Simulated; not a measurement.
Species: TeCl, charge 1, singlet. A triplet may lie lower; no result for it is given here. TeCl+ (SMILES Cl[Te+]).
B3LYP-D3(BJ)/def2-TZVP minimum from the program:
```xyz
2

Te     0.0000     0.0000    -0.5524
Cl     0.0000     0.0000     1.6897
```
Charge +1, spin multiplicity 1.

Total energies in def2-TZVPP, 12 correlated electrons, 14 frozen orbitals. Open shells are spin-unrestricted; no spin-orbit coupling. Correlated methods leave the cores frozen (noble-gas shells, and filled d and f shells in the p block). Past Kr the def2 sets carry scalar-relativistic core potentials. Spin-orbit terms, left out, reach several kcal/mol for Br and I, and more for heavier atoms. The T1 diagnostic of ClTe+ (Cl[Te+], singlet) is 0.026 in this set. The restricted determinant of ClTe+ (Cl[Te+], singlet) is unstable towards broken spin symmetry in at least one set run. The spin of ClTe+ (Cl[Te+], singlet) was assumed. The state is the lowest restricted solution found; a broken-symmetry unrestricted one lies lower, at -726.22313 Eh in Hartree–Fock. The singlet is strongly multireference: the largest double amplitude in the CCSDT(Q) run is 0.68, and its coupled-cluster equations may have other roots, so the CCSDT(Q) energy is no safe reference here.

| method | program | energy (Eh) | minus CCSDT(Q) (mEh) |
|---|---|---|---|
| HF | unnamed code | -726.17299 | 352.16 |
| MP2 | unnamed code | -726.46524 | 59.90 |
| CCSD | unnamed code | -726.49692 | 28.23 |
| CCSD(T) | unnamed code | -726.51502 | 10.13 |
| CCSDT(Q) | unnamed code | -726.52515 | 0.00 |

Rough core times of the program's runs on a shared machine: CCSD(T) under 20 s, CCSDT(Q) 2 min.
